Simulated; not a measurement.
Nudged elastic band run: F3H5Si2

Input:

```yaml
crystal:
  periodic: [false, false, false]
  atoms:
    - { symbol: Si, position_ang: [0.704245, -0.012226, -0.165394] }
    - { symbol: F, position_ang: [1.65128, 0.271997, 1.077335] }
    - { symbol: H, position_ang: [1.463111, 0.025378, -1.419518] }
    - { symbol: F, position_ang: [-0.442451, 1.090644, -0.18095] }
    - { symbol: F, position_ang: [0.023805, -1.431901, 0.037532] }
    - { symbol: Si, position_ang: [-3.123439, 0.012958, 1.309076] }
    - { symbol: H, position_ang: [-3.01747, -0.680168, -0.001202] }
    - { symbol: H, position_ang: [-4.323602, -0.487734, 2.033407] }
    - { symbol: H, position_ang: [-3.255898, 1.477427, 1.09528] }
    - { symbol: H, position_ang: [-1.91448, -0.266376, 2.128734] }
basis:
  gaussian: { orbitals: "6-31G*" }
hamiltonian:
  xc: r2scan
  dispersion: d4
neb:
  order_check: false
  images: 5
  f_tol: 0.05
  max_iterations: 60
  final_atoms:
    - { symbol: Si, position_ang: [-0.50926575, -0.17358687, -0.30396861] }
    - { symbol: F, position_ang: [-0.14859582, 0.36070269, 2.43637958] }
    - { symbol: H, position_ang: [0.45238326, 0.94393663, -0.45855748] }
    - { symbol: F, position_ang: [-0.68645814, -0.85123769, -1.75254106] }
    - { symbol: F, position_ang: [0.22421684, -1.33070044, 0.59253715] }
    - { symbol: Si, position_ang: [-2.58459906, 0.3159182, 0.64312718] }
    - { symbol: H, position_ang: [-3.64083638, 0.3643116, -0.40882708] }
    - { symbol: H, position_ang: [-2.93614037, -0.74603498, 1.62570246] }
    - { symbol: H, position_ang: [-2.52868231, 1.63056643, 1.33288731] }
    - { symbol: H, position_ang: [0.12307873, -0.51387658, 2.20756056] }
  initial_path:
    images:
      - { positions_ang: [[0.704245, -0.012226, -0.165394], [1.65128, 0.271997, 1.077335], [1.463111, 0.025378, -1.419518], [-0.442451, 1.090644, -0.18095], [0.023805, -1.431901, 0.037532], [-3.123439, 0.012958, 1.309076], [-3.01747, -0.680168, -0.001202], [-4.323602, -0.487734, 2.033407], [-3.255898, 1.477427, 1.09528], [-1.91448, -0.266376, 2.128734]] }
      - { positions_ang: [[0.46588125, -0.00795981, -0.11757314], [1.10886824, 0.17531245, 1.35744511], [1.42773191, 0.01675029, -1.12396142], [-0.54946818, 1.16246662, -0.29578762], [-0.2423899, -1.38411597, -0.15837229], [-2.87814132, 0.00961319, 1.14458742], [-3.07638689, -0.75211423, -0.00232943], [-3.6876075, -0.47485627, 2.09012567], [-3.14785535, 1.43669886, 0.97477568], [-1.65553129, -0.18179615, 2.04539003]] }
      - { positions_ang: [[0.22751751, -0.00369362, -0.06975229], [0.56645649, 0.07862791, 1.63755521], [1.39235283, 0.00812258, -0.82840485], [-0.65648535, 1.23428924, -0.41062524], [-0.5085848, -1.33633093, -0.35427658], [-2.63284363, 0.00626839, 0.98009884], [-3.13530378, -0.82406045, -0.00345686], [-3.05161299, -0.46197853, 2.14684433], [-3.0398127, 1.39597072, 0.85427136], [-1.39658257, -0.0972163, 1.96204607]] }
      - { positions_ang: [[-0.01084624, 0.00057257, -0.02193143], [0.02404473, -0.01805664, 1.91766532], [1.35697374, -0.00050513, -0.53284827], [-0.76350253, 1.30611186, -0.52546286], [-0.77477969, -1.2885459, -0.55018087], [-2.38754595, 0.00292358, 0.81561026], [-3.19422068, -0.89600668, -0.00458429], [-2.41561849, -0.4491008, 2.203563], [-2.93177005, 1.35524258, 0.73376704], [-1.13763386, -0.01263645, 1.8787021]] }
      - { positions_ang: [[-0.17698608, -0.05748057, -0.11594382], [-0.03350212, 0.10819647, 2.09057007], [1.05544358, 0.31430879, -0.50808468], [-0.73782107, 0.58699534, -0.93448893], [-0.44178085, -1.30259741, -0.16927486], [-2.45323032, 0.10725512, 0.7581159], [-3.34309258, -0.47590059, -0.13933189], [-2.58912578, -0.54807886, 2.01094282], [-2.79740747, 1.4470172, 0.9334738], [-0.71739633, -0.17971649, 1.98832159]] }
      - { positions_ang: [[-0.34312591, -0.11553372, -0.20995622], [-0.09104897, 0.23444958, 2.26347482], [0.75391342, 0.62912271, -0.48332108], [-0.71213961, -0.13212118, -1.343515], [-0.108782, -1.31664892, 0.21163115], [-2.51891469, 0.21158666, 0.70062154], [-3.49196448, -0.05579449, -0.27407949], [-2.76263307, -0.64705692, 1.81832264], [-2.66304489, 1.53879182, 1.13318055], [-0.2971588, -0.34679654, 2.09794107]] }
      - { positions_ang: [[-0.50926575, -0.17358687, -0.30396861], [-0.14859582, 0.36070269, 2.43637958], [0.45238326, 0.94393663, -0.45855748], [-0.68645814, -0.85123769, -1.75254106], [0.22421684, -1.33070044, 0.59253715], [-2.58459906, 0.3159182, 0.64312718], [-3.64083638, 0.3643116, -0.40882708], [-2.93614037, -0.74603498, 1.62570246], [-2.52868231, 1.63056643, 1.33288731], [0.12307873, -0.51387658, 2.20756056]] }
```

Run as:

```bash
$ dft run input.yaml --threads 2 --pin off --max-ram 3072MiB --backend cpu --events-out ev --progress --plain --runs-dir out
```

Output, in part (warnings, iteration lines, the closing report on the highest movable image, with atoms numbered from 0):

```
NEB end point (image 0): max|allowed force component| = 9.726e-3 eV/Å (the criterion of neb.relax_end_points is 1.000e-2)
NEB end point (image 6): max|allowed force component| = 2.319e-2 eV/Å (the criterion of neb.relax_end_points is 1.000e-2)
NEB iter   1: max|band force component| = 4.957e1 eV/Å  barrier→ = 19.6982 eV  barrier← = 18.0179 eV  Δτ_max = 0.2000 Å  (177 SCF iters)
NEB iter   2: max|band force component| = 1.576e1 eV/Å  barrier→ = 6.9431 eV  barrier← = 5.2628 eV  Δτ_max = 0.2000 Å  (152 SCF iters)
NEB iter   3: max|band force component| = 9.093e0 eV/Å  barrier→ = 4.0194 eV  barrier← = 2.3391 eV  Δτ_max = 0.1993 Å  (156 SCF iters)
NEB iter   4: max|band force component| = 3.392e0 eV/Å  barrier→ = 3.1620 eV  barrier← = 1.4817 eV  Δτ_max = 0.2000 Å  (152 SCF iters)
NEB iter   5: max|band force component| = 1.131e0 eV/Å  barrier→ = 3.2574 eV  barrier← = 1.5771 eV  Δτ_max = 0.1984 Å  (143 SCF iters)
NEB iter   6: max|band force component| = 5.579e-1 eV/Å  barrier→ = 3.2129 eV  barrier← = 1.5326 eV  Δτ_max = 0.2000 Å  (143 SCF iters)
NEB iter   7: max|band force component| = 1.607e0 eV/Å  barrier→ = 3.0645 eV  barrier← = 1.3842 eV  Δτ_max = 0.0993 Å  (137 SCF iters)
NEB iter   8: max|band force component| = 1.877e0 eV/Å  barrier→ = 2.8618 eV  barrier← = 1.1815 eV  Δτ_max = 0.0501 Å  (135 SCF iters)
NEB iter   9: max|band force component| = 1.582e0 eV/Å  barrier→ = 2.7148 eV  barrier← = 1.0345 eV  Δτ_max = 0.0988 Å  (132 SCF iters)
NEB iter  10: max|band force component| = 7.896e-1 eV/Å  barrier→ = 2.4559 eV  barrier← = 0.7756 eV  Δτ_max = 0.2000 Å  (134 SCF iters)
NEB iter  11: max|band force component| = 5.070e-1 eV/Å  barrier→ = 2.1946 eV  barrier← = 0.5143 eV  Δτ_max = 0.0825 Å  (138 SCF iters)
NEB iter  12: max|band force component| = 1.319e0 eV/Å  barrier→ = 2.1567 eV  barrier← = 0.4764 eV  CI = image 3  Δτ_max = 0.1983 Å  (133 SCF iters)
NEB iter  13: max|band force component| = 1.203e0 eV/Å  barrier→ = 2.8107 eV  barrier← = 1.1304 eV  CI = image 3  Δτ_max = 0.1009 Å  (135 SCF iters)
NEB iter  14: max|band force component| = 7.456e-1 eV/Å  barrier→ = 3.0462 eV  barrier← = 1.3659 eV  CI = image 3  Δτ_max = 0.1866 Å  (136 SCF iters)
NEB iter  15: max|band force component| = 6.328e-1 eV/Å  barrier→ = 3.0780 eV  barrier← = 1.3977 eV  CI = image 3  Δτ_max = 0.0593 Å  (139 SCF iters)
NEB iter  16: max|band force component| = 2.914e-1 eV/Å  barrier→ = 3.0550 eV  barrier← = 1.3747 eV  CI = image 3  Δτ_max = 0.0677 Å  (132 SCF iters)
NEB iter  17: max|band force component| = 1.168e-1 eV/Å  barrier→ = 3.0388 eV  barrier← = 1.3585 eV  CI = image 3  Δτ_max = 0.0929 Å  (137 SCF iters)
NEB iter  18: max|band force component| = 1.574e-1 eV/Å  barrier→ = 3.0310 eV  barrier← = 1.3507 eV  CI = image 3  Δτ_max = 0.0470 Å  (136 SCF iters)
NEB iter  19: max|band force component| = 1.033e-1 eV/Å  barrier→ = 3.0292 eV  barrier← = 1.3489 eV  CI = image 3  Δτ_max = 0.0467 Å  (137 SCF iters)
NEB iter  20: max|band force component| = 8.502e-2 eV/Å  barrier→ = 3.0285 eV  barrier← = 1.3482 eV  CI = image 3  Δτ_max = 0.0467 Å  (130 SCF iters)
NEB iter  21: max|band force component| = 6.386e-2 eV/Å  barrier→ = 3.0276 eV  barrier← = 1.3473 eV  CI = image 3  Δτ_max = 0.0468 Å  (135 SCF iters)
NEB iter  22: max|band force component| = 5.254e-2 eV/Å  barrier→ = 3.0275 eV  barrier← = 1.3472 eV  CI = image 3  Δτ_max = 0.0261 Å  (132 SCF iters)
NEB iter  23: max|band force component| = 5.353e-2 eV/Å  barrier→ = 3.0275 eV  barrier← = 1.3472 eV  CI = image 3  Δτ_max = 0.0130 Å  (120 SCF iters)
NEB iter  24: max|band force component| = 4.897e-2 eV/Å  barrier→ = 3.0275 eV  barrier← = 1.3472 eV  CI = image 3  Δτ_max = 0.0000 Å  (244 SCF iters)
Total energy: -23982.89073310 eV, -881.3549782544 hartree
Atom 0 at    -0.193236    -0.049507    -0.004140 Å, force     0.009881    -0.000411     0.006603 eV/Å
Atom 1 at     0.220711    -0.762752     1.732928 Å, force    -0.003984     0.002384    -0.006534 eV/Å
Atom 2 at     0.883069     0.941755     0.149704 Å, force    -0.000983     0.000507    -0.000919 eV/Å
Atom 3 at    -1.058252     0.592444    -1.233221 Å, force    -0.000406    -0.000864    -0.001517 eV/Å
Atom 4 at     0.194978    -1.466534    -0.640324 Å, force    -0.001576    -0.000381    -0.001663 eV/Å
Atom 5 at    -2.503287     0.216279     1.020247 Å, force    -0.006041     0.005652    -0.000014 eV/Å
Atom 6 at    -3.292692    -0.569524     0.043498 Å, force    -0.000259    -0.000837    -0.000407 eV/Å
Atom 7 at    -2.922804    -0.159893     2.404728 Å, force    -0.000380     0.000070     0.000959 eV/Å
Atom 8 at    -2.673809     1.679643     0.852522 Å, force     0.000169    -0.003157     0.000037 eV/Å
Atom 9 at    -0.889577    -0.421911     1.588357 Å, force     0.003577    -0.002964     0.003455 eV/Å
Dipole moment:    -0.216957     0.199958     0.268597 e Å
```

The run converged. Neighbouring images differ by up to 2.7 eV, so the band resolves the path poorly. A vibrational analysis at the climbing image gives one clearly imaginary mode, 891i cm⁻¹: a first-order saddle point. The orbitals stay closed-shell, which can raise the energy where a bond breaks towards radicals; this wasn't checked here.

Final band (atoms are numbered from 1 in the order of the input):

```json
{"image": "0", "path coordinate (Å)": "0.00", "energy (eV)": "0.00", "Si1–F2 (Å)": "1.59", "Si6–H10 (Å)": "1.49", "Si1–Si6 (Å)": "4.10"}
{"image": "1", "path coordinate (Å)": "1.68", "energy (eV)": "0.01", "Si1–F2 (Å)": "1.59", "Si6–H10 (Å)": "1.49", "Si1–Si6 (Å)": "4.10"}
{"image": "2", "path coordinate (Å)": "3.36", "energy (eV)": "0.38", "Si1–F2 (Å)": "1.59", "Si6–H10 (Å)": "1.47", "Si1–Si6 (Å)": "3.57"}
{"image": "3", "path coordinate (Å)": "5.04", "energy (eV)": "3.03", "Si1–F2 (Å)": "1.92", "Si6–H10 (Å)": "1.83", "Si1–Si6 (Å)": "2.54"}
{"image": "4", "path coordinate (Å)": "6.45", "energy (eV)": "1.95", "Si1–F2 (Å)": "2.59", "Si6–H10 (Å)": "2.69", "Si1–Si6 (Å)": "2.34"}
{"image": "5", "path coordinate (Å)": "7.85", "energy (eV)": "1.74", "Si1–F2 (Å)": "2.76", "Si6–H10 (Å)": "3.33", "Si1–Si6 (Å)": "2.34"}
{"image": "6", "path coordinate (Å)": "9.26", "energy (eV)": "1.68", "Si1–F2 (Å)": "2.82", "Si6–H10 (Å)": "3.24", "Si1–Si6 (Å)": "2.33"}
```

Run time: 7.4 min on 2 threads of Arm Neoverse V1 (shared host), peak memory 0.16 GiB.
